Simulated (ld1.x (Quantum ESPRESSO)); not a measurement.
**Pseudopotential generation for Nd (Z = 60): PAW, PBE, fully relativistic.**

The input file (ld1.x (Quantum ESPRESSO) 7.5):

```
&input
   title='Nd', zed=60., rel=2, dft='PBE', iswitch=3,
   config='[Xe] 4f4 5d0 6s2 6p0', rel_dist='average',
   nld=7, rlderiv=4.10, eminld=-5.0, emaxld=5.0, deld=0.02
 /
 &inputp
   pseudotype=3, lpaw=.true., tm=.true., lloc=-1, rcloc=2.05,
   nlcc=.false.,
   which_augfun='GAUSS', rmatch_augfun=1.45,
   file_pseudopw='Nd.UPF', file_wfcaegen='ae.wfc', file_wfcncgen='nc.wfc', file_beta='beta', file_chi='chi', file_wfcusgen='us.wfc'
 /
8
5S  1  0   2.00   0.00  1.90  2.40  0.0
6S  2  0   2.00   0.00  1.90  2.40  0.0
5P  2  1   6.00   0.00  2.25  2.45  0.0
6P  3  1   0.00   0.00  2.25  2.45  0.0
5D  3  2   0.00   0.00  3.60  3.80  0.0
5D  3  2   0.00   0.60  3.60  3.80  0.0
4F  4  3   4.00   0.00  1.60  2.00  0.0
4F  4  3   0.00   0.85  1.60  2.00  0.0
 &test
   configts(1)='4f4 5s2 5p6 5d0 6s2 6p0'
 /
```

Command:

```bash
ld1.x < Nd.in > Nd.out
```

Output (shortened: banner, matrices, multipoles, cross overlaps and the repeated all-electron block are left out):

```
Program LD1 v.7.5
 state nlj           4           3   2.5000000000000000       not converged
 state nlj           4           3   3.5000000000000000       not converged
     --------------------------- All-electron run ----------------------------

     Nd
     dirac relativistic calculation

     atomic number is 60.00
     dft =PBE   lsd =0 sic =0 latt =0  beta=0.20 tr2=1.0E-14
     Exchange-correlation= PBE
                           (   1   4   3   4   0   0   0)
     mesh =1257 r(mesh) = 100.04854 a.u. xmin = -7.00 dx = 0.01250
     1 Ry =  13.60569312 eV, c = 137.03599908

     n l j   nl                  e(Ry)          e(Ha)          e(eV)
     Spin orbit split results
     1 0 0.5 1S 1( 2.00)     -3187.1460     -1593.5730    -43363.3302
     2 0 0.5 2S 1( 2.00)      -515.2650      -257.6325     -7010.5373
     2 1 0.5 2P 1( 2.00)      -487.4394      -243.7197     -6631.9503
     2 1 1.5 2P 1( 4.00)      -449.2141      -224.6071     -6111.8696
     3 0 0.5 3S 1( 2.00)      -111.7890       -55.8945     -1520.9666
     3 1 0.5 3P 1( 2.00)       -99.9141       -49.9571     -1359.4009
     3 1 1.5 3P 1( 4.00)       -92.2831       -46.1416     -1255.5757
     4 0 0.5 4S 1( 2.00)       -22.2313       -11.1157      -302.4729
     4 1 0.5 4P 1( 2.00)       -17.7508        -8.8754      -241.5123
     4 1 1.5 4P 1( 4.00)       -16.0964        -8.0482      -219.0031
     3 2 1.5 3D 1( 4.00)       -71.6193       -35.8096      -974.4297
     3 2 2.5 3D 1( 6.00)       -69.9699       -34.9849      -951.9886
     5 0 0.5 5S 1( 2.00)        -2.9698        -1.4849       -40.4063
     5 1 0.5 5P 1( 2.00)        -1.7783        -0.8891       -24.1944
     5 1 1.5 5P 1( 4.00)        -1.5563        -0.7782       -21.1750
     4 2 1.5 4D 1( 4.00)        -8.7373        -4.3686      -118.8768
     4 2 2.5 4D 1( 6.00)        -8.4450        -4.2225      -114.9000
     4 3 2.5 4F 1( 1.71)        -0.1455        -0.0727        -1.9793
     4 3 3.5 4F 1( 2.29)        -0.1159        -0.0579        -1.5768
     5 2 1.5 5D 1( 0.00)        -0.1484        -0.0742        -2.0192
     5 2 2.5 5D 1( 0.00)        -0.1361        -0.0681        -1.8522
     6 0 0.5 6S 1( 2.00)        -0.2574        -0.1287        -3.5021
     6 1 0.5 6P 1( 0.00)        -0.0994        -0.0497        -1.3523
     6 1 1.5 6P 1( 0.00)        -0.0870        -0.0435        -1.1832
     Averaged results
     1 0     1S 1( 2.00)     -3187.1460     -1593.5730    -43363.3302
     2 0     2S 1( 2.00)      -515.2650      -257.6325     -7010.5373
     2 1     2P 1( 6.00)      -461.9559      -230.9779     -6285.2298
     3 0     3S 1( 2.00)      -111.7890       -55.8945     -1520.9666
     3 1     3P 1( 6.00)       -94.8268       -47.4134     -1290.1841
     4 0     4S 1( 2.00)       -22.2313       -11.1157      -302.4729
     4 1     4P 1( 6.00)       -16.6479        -8.3239      -226.5062
     3 2     3D 1(10.00)       -70.6296       -35.3148      -960.9650
     5 0     5S 1( 2.00)        -2.9698        -1.4849       -40.4063
     5 1     5P 1( 6.00)        -1.6303        -0.8152       -22.1815
     4 2     4D 1(10.00)        -8.5619        -4.2810      -116.4907
     4 3     4F 1( 4.00)        -0.1286        -0.0643        -1.7493
     5 2     5D 1( 0.00)        -0.1410        -0.0705        -1.9190
     6 0     6S 1( 2.00)        -0.2574        -0.1287        -3.5021
     6 1     6P 1( 0.00)        -0.0911        -0.0456        -1.2395

     final scf error:  4.9E-15 reached in  33 iterations

     Etot =  -19259.758999 Ry,   -9629.879499 Ha, -262042.370558 eV

     Ekin =   20772.418145 Ry,   10386.209073 Ha,  282623.146704 eV
     Encl =  -47060.325569 Ry,  -23530.162784 Ha, -640288.347958 eV
     Eh   =    7474.364407 Ry,    3737.182204 Ha,  101693.908413 eV
     Exc  =    -446.215982 Ry,    -223.107991 Ha,   -6071.077717 eV

     normalization and overlap integrals

     s(1S/1S) =  1.000000  <r> =   0.0236  <r2> =    0.0008  r(max) =   0.0151
     s(2S/2S) =  1.000000  <r> =   0.1005  <r2> =    0.0120  r(max) =   0.0857
     s(2P/2P) =  1.000000  <r> =   0.0842  <r2> =    0.0088  r(max) =   0.0651
     s(2P/2P) =  1.000000  <r> =   0.0906  <r2> =    0.0100  r(max) =   0.0702
     s(3S/3S) =  1.000000  <r> =   0.2659  <r2> =    0.0809  r(max) =   0.2449
     s(3P/3P) =  1.000000  <r> =   0.2556  <r2> =    0.0760  r(max) =   0.2301
     s(3P/3P) =  1.000000  <r> =   0.2681  <r2> =    0.0833  r(max) =   0.2419
     s(4S/4S) =  1.000000  <r> =   0.6072  <r2> =    0.4163  r(max) =   0.5659
     s(4P/4P) =  1.000000  <r> =   0.6237  <r2> =    0.4427  r(max) =   0.5730
     s(4P/4P) =  1.000000  <r> =   0.6519  <r2> =    0.4834  r(max) =   0.5949
     s(3D/3D) =  1.000000  <r> =   0.2394  <r2> =    0.0676  r(max) =   0.1956
     s(3D/3D) =  1.000000  <r> =   0.2433  <r2> =    0.0697  r(max) =   0.1980
     s(5S/5S) =  1.000000  <r> =   1.4737  <r2> =    2.4439  r(max) =   1.3240
     s(5P/5P) =  1.000000  <r> =   1.6665  <r2> =    3.1565  r(max) =   1.4451
     s(5P/5P) =  1.000000  <r> =   1.7589  <r2> =    3.5201  r(max) =   1.5192
     s(4D/4D) =  1.000000  <r> =   0.7013  <r2> =    0.5710  r(max) =   0.6176
     s(4D/4D) =  1.000000  <r> =   0.7114  <r2> =    0.5875  r(max) =   0.6254
     s(4F/4F) =  1.000000  <r> =   1.1165  <r2> =    1.7900  r(max) =   0.6575
     s(4F/4F) =  1.000000  <r> =   1.1423  <r2> =    1.9029  r(max) =   0.6657
     s(5D/5D) =  1.000000  <r> =   3.2591  <r2> =   13.2357  r(max) =   2.2104
     s(5D/5D) =  1.000000  <r> =   3.3705  <r2> =   14.1836  r(max) =   2.2663
     s(6S/6S) =  1.000000  <r> =   4.4371  <r2> =   22.3465  r(max) =   3.7835
     s(6P/6P) =  1.000000  <r> =   5.9190  <r2> =   40.2403  r(max) =   4.8581
     s(6P/6P) =  1.000000  <r> =   6.2390  <r2> =   44.6998  r(max) =   5.1072

     ------------------------ End of All-electron run ------------------------

     --------------------- Generating PAW atomic setup --------------------

      Generating local potential from pseudized AE potential:
      Matching radius rcloc =   2.0500

      Local pseudo, rcloc= 2.025 Estimated cut-off energy=     6.11 Ry

      Computing core charge for PAW:

       r > 0.99 : true rho core
       r < 0.99 : rho core = a sin(br)/r    a=  22.66  b=   2.71

      Integrated core pseudo-charge :  10.73

     Fully relativistic calculation: |psi|^2

     Wfc 5S LC norm =  0.99978008 SC norm =  0.00021992 missing  0.00000000
     Speed at rcutus      0.433 a.u.,  v/c =  0.003162,  (v/c)^2 = -0.00001000

     Wfc 6S LC norm =  0.99997669 SC norm =  0.00002213 missing  0.00000118
     Speed at rcutus      0.351 a.u.,  v/c =  0.002564,  (v/c)^2 =  0.00000658

     Wfc 5P LC norm =  0.99982801 SC norm =  0.00017199 missing  0.00000001
     Speed at rcutus      0.273 a.u.,  v/c =  0.001993,  (v/c)^2 = -0.00000397

     Wfc 5P LC norm =  0.99984478 SC norm =  0.00015519 missing  0.00000003
     Speed at rcutus      0.188 a.u.,  v/c =  0.001374,  (v/c)^2 = -0.00000189

     Wfc 6P LC norm =  0.99998758 SC norm =  0.00001229 missing  0.00000013
     Speed at rcutus      0.154 a.u.,  v/c =  0.001122,  (v/c)^2 =  0.00000126

     Wfc 6P LC norm =  0.99998872 SC norm =  0.00000949 missing  0.00000179
     Speed at rcutus      0.103 a.u.,  v/c =  0.000754,  (v/c)^2 =  0.00000057

     Wfc 5D LC norm =  0.99995069 SC norm =  0.00004930 missing  0.00000001
     Speed at rcutus      0.275 a.u.,  v/c =  0.002007,  (v/c)^2 =  0.00000403

     Wfc 5D LC norm =  0.99995380 SC norm =  0.00004455 missing  0.00000165
     Speed at rcutus      0.283 a.u.,  v/c =  0.002065,  (v/c)^2 =  0.00000427

     Wfc 4F LC norm =  0.99963023 SC norm =  0.00036977 missing  0.00000000
     Speed at rcutus      0.585 a.u.,  v/c =  0.004268,  (v/c)^2 =  0.00001822

     Wfc 4F LC norm =  0.99963852 SC norm =  0.00036138 missing  0.00000010
     Speed at rcutus      0.598 a.u.,  v/c =  0.004366,  (v/c)^2 =  0.00001906
      Wfc-us  5S rcutus= 2.412  Estimated cut-off energy=     9.53 Ry
      Wfc-us  6S rcutus= 2.412  Estimated cut-off energy=    19.23 Ry
      Wfc-us  5P rcutus= 2.474  Estimated cut-off energy=    13.82 Ry
      Wfc-us  5P rcutus= 2.474  Estimated cut-off energy=    13.67 Ry
      Wfc-us  6P rcutus= 2.474  Estimated cut-off energy=    24.97 Ry
      Wfc-us  6P rcutus= 2.474  Estimated cut-off energy=    23.89 Ry
      Wfc-us  5D rcutus= 3.784  Estimated cut-off energy=     8.04 Ry
      Wfc-us  5D rcutus= 3.784  Estimated cut-off energy=     8.01 Ry
      Wfc-us  5D rcutus= 3.784  Estimated cut-off energy=    14.71 Ry
      Wfc-us  5D rcutus= 3.784  Estimated cut-off energy=    14.60 Ry
      Wfc-us  4F rcutus= 1.975  Estimated cut-off energy=    40.88 Ry
      Wfc-us  4F rcutus= 1.975  Estimated cut-off energy=    40.83 Ry
      Wfc-us  4F rcutus= 1.975  Estimated cut-off energy=    69.61 Ry
      Wfc-us  4F rcutus= 1.975  Estimated cut-off energy=    69.37 Ry

     Required augmentation: GAUSS   radius:    1.450000
     Message from routine us2paw:
     GAUSS augmentation functions are ususally harder than BESSEL; use BESSEL instead unless you have discontinuity in local potential

     Estimated PAW energy = -538.933525 Ryd

     ------------------- End of pseudopotential generation -------------------

 state nlj           4           3   2.5000000000000000       not converged
 state nlj           4           3   3.5000000000000000       not converged
     Computing logarithmic derivative in   4.10385
     Computing logarithmic derivative in   4.10385
     Computing the partial wave expansion
     R is outside the sphere for l=    0 j= 0.50
     R is outside the sphere for l=    0 j= 0.50
     R is outside the sphere for l=    1 j= 0.50
     R is outside the sphere for l=    1 j= 0.50
     R is outside the sphere for l=    1 j= 1.50
     R is outside the sphere for l=    1 j= 1.50
     R is outside the sphere for l=    2 j= 1.50
     R is outside the sphere for l=    2 j= 1.50
     R is outside the sphere for l=    2 j= 2.50
     R is outside the sphere for l=    2 j= 2.50
     R is outside the sphere for l=    3 j= 2.50
     R is outside the sphere for l=    3 j= 2.50
     R is outside the sphere for l=    3 j= 3.50
     R is outside the sphere for l=    3 j= 3.50

     ---------------------- Testing the pseudopotential ----------------------

     Nd
     dirac relativistic calculation

     atomic number is 60.00   valence charge is 14.00
     dft = SLA  PW   PBX  PBC   lsd =0 sic =0 latt =0  beta=0.20 tr2=1.0E-14
     mesh =1257 r(mesh) = 100.04854 xmin = -7.00 dx = 0.01250

     n l  j  nl             e AE (Ry)       e PS (Ry)    De AE-PS (Ry)
     4 3 2.5 4F   1( 1.71)       -0.14548       -0.14548        0.00000
     4 3 3.5 4F   1( 2.29)       -0.11589       -0.11589        0.00000
     1 0 0.5 5S   1( 2.00)       -2.96981       -2.96981        0.00000
     2 1 0.5 5P   1( 2.00)       -1.77826       -1.77826        0.00000
     2 1 1.5 5P   1( 4.00)       -1.55634       -1.55634        0.00000
     3 2 1.5 5D   1( 0.00)       -0.14841       -0.14841        0.00000
     3 2 2.5 5D   1( 0.00)       -0.13613       -0.13613        0.00000
     2 0 0.5 6S   1( 2.00)       -0.25740       -0.25740       -0.00000
     3 1 0.5 6P   1( 0.00)       -0.09939       -0.09939       -0.00000
     3 1 1.5 6P   1( 0.00)       -0.08696       -0.08696       -0.00000

     eps = 8.2E-15  iter =  3

     Etot =  -19259.758999 Ry,   -9629.879499 Ha, -262042.370558 eV
     Etotps =  -538.933520 Ry,    -269.466760 Ha,   -7332.564089 eV

     Ekin =     223.530592 Ry,     111.765296 Ha,    3041.288641 eV
     Encl =    -417.514699 Ry,    -208.757350 Ha,   -5680.576872 eV
     Ehrt =     101.266569 Ry,      50.633285 Ha,    1377.801863 eV
     Ecxc =    -446.215982 Ry,    -223.107991 Ha,   -6071.077722 eV

     ---------------------- End of pseudopotential test ----------------------
```

Generation and configuration tests took about 4 s on one core of a shared server CPU.

Transferability test of the new file with ld1.x, input:

```
&input
   title='Nd', zed=60., rel=2, dft='PBE', iswitch=2,
   config='[Xe] 4f4 5d0 6s2 6p0', rel_dist='average'
 /
 &test
   file_pseudo='Nd.UPF', nconf=8,
   configts(1)='4f4 5s2 5p6 5d0 6s2 6p0',
   configts(2)='4f4 5s2 5p6 5d0 6s1 6p0',
   configts(3)='4f4 5s2 5p6 5d0 6s0 6p0',
   configts(4)='4f3 5s2 5p6 5d0 6s0 6p0',
   configts(5)='4f4 5s2 5p6 5d0.5 6s1.5 6p0',
   configts(6)='4f3 5s2 5p6 5d1 6s2 6p0',
   configts(7)='4f4 5s2 5p6 5d1 6s1 6p0',
   configts(8)='4f4 5s2 5p6 5d0 6s0 6p1'
 /
```

```bash
ld1.x < Nd.test.in > Nd.test.out
```

Pseudopotential blocks of its output, shortened (energy terms left out):

```
     ---------------------- Testing the pseudopotential ----------------------

     n l  j  nl             e AE (Ry)       e PS (Ry)    De AE-PS (Ry)
     4 3 2.5 4F   1( 1.71)       -0.14548       -0.14548        0.00000
     4 3 3.5 4F   1( 2.29)       -0.11589       -0.11589        0.00000
     1 0 0.5 5S   1( 2.00)       -2.96981       -2.96981        0.00000
     2 1 0.5 5P   1( 2.00)       -1.77826       -1.77826        0.00000
     2 1 1.5 5P   1( 4.00)       -1.55634       -1.55634        0.00000
     3 2 1.5 5D   1( 0.00)       -0.14841       -0.14841        0.00000
     3 2 2.5 5D   1( 0.00)       -0.13613       -0.13613        0.00000
     2 0 0.5 6S   1( 2.00)       -0.25740       -0.25740       -0.00000
     3 1 0.5 6P   1( 0.00)       -0.09939       -0.09939       -0.00000
     3 1 1.5 6P   1( 0.00)       -0.08696       -0.08696       -0.00000

     eps = 8.2E-15  iter =  3

     Etot =  -19259.758999 Ry,   -9629.879499 Ha, -262042.370558 eV
     Etotps =  -538.933520 Ry,    -269.466760 Ha,   -7332.564089 eV

     ---------------------- End of pseudopotential test ----------------------

          ---------------------- Testing the pseudopotential ----------------------

     n l  j  nl             e AE (Ry)       e PS (Ry)    De AE-PS (Ry)
     4 3 2.5 4F   1( 1.71)       -0.57848       -0.57870        0.00022
     4 3 3.5 4F   1( 2.29)       -0.54870       -0.54893        0.00023
     1 0 0.5 5S   1( 2.00)       -3.40800       -3.40810        0.00009
     2 1 0.5 5P   1( 2.00)       -2.21587       -2.21599        0.00013
     2 1 1.5 5P   1( 4.00)       -1.99335       -1.99343        0.00009
     3 2 1.5 5D   1( 0.00)       -0.54662       -0.54753        0.00091
     3 2 2.5 5D   1( 0.00)       -0.53119       -0.53183        0.00064
     2 0 0.5 6S   1( 1.00)       -0.60238       -0.60237       -0.00001
     3 1 0.5 6P   1( 0.00)       -0.39982       -0.39979       -0.00003
     3 1 1.5 6P   1( 0.00)       -0.37868       -0.37867       -0.00002

     eps = 4.6E-15  iter =  9

     Etot =  -19259.332747 Ry,   -9629.666373 Ha, -262036.571105 eV
     Etotps =  -538.507271 Ry,    -269.253636 Ha,   -7326.764679 eV
     dEtot_ae =       0.426252 Ry
     dEtot_ps =       0.426249 Ry,   Delta E=       0.000003 Ry

     ---------------------- End of pseudopotential test ----------------------

          ---------------------- Testing the pseudopotential ----------------------

     n l  j  nl             e AE (Ry)       e PS (Ry)    De AE-PS (Ry)
     4 3 2.5 4F   1( 1.71)       -1.08738       -1.08752        0.00014
     4 3 3.5 4F   1( 2.29)       -1.05734       -1.05750        0.00016
     1 0 0.5 5S   1( 2.00)       -3.92206       -3.92223        0.00017
     2 1 0.5 5P   1( 2.00)       -2.72680       -2.72701        0.00021
     2 1 1.5 5P   1( 4.00)       -2.50234       -2.50248        0.00015
     3 2 1.5 5D   1( 0.00)       -1.00776       -1.01168        0.00393
     3 2 2.5 5D   1( 0.00)       -0.98923       -0.99194        0.00271
     2 0 0.5 6S   1( 0.00)       -0.98410       -0.98410       -0.00000
     3 1 0.5 6P   1( 0.00)       -0.73021       -0.73014       -0.00006
     3 1 1.5 6P   1( 0.00)       -0.69767       -0.69763       -0.00004

     eps = 6.6E-15  iter = 13

     Etot =  -19258.539991 Ry,   -9629.269996 Ha, -262025.785115 eV
     Etotps =  -537.714531 Ry,    -268.857265 Ha,   -7315.978895 eV
     dEtot_ae =       1.219008 Ry
     dEtot_ps =       1.218989 Ry,   Delta E=       0.000018 Ry

     ---------------------- End of pseudopotential test ----------------------
```

The test run then stopped with an error in new_paw_hamiltonian: “negative rho”.
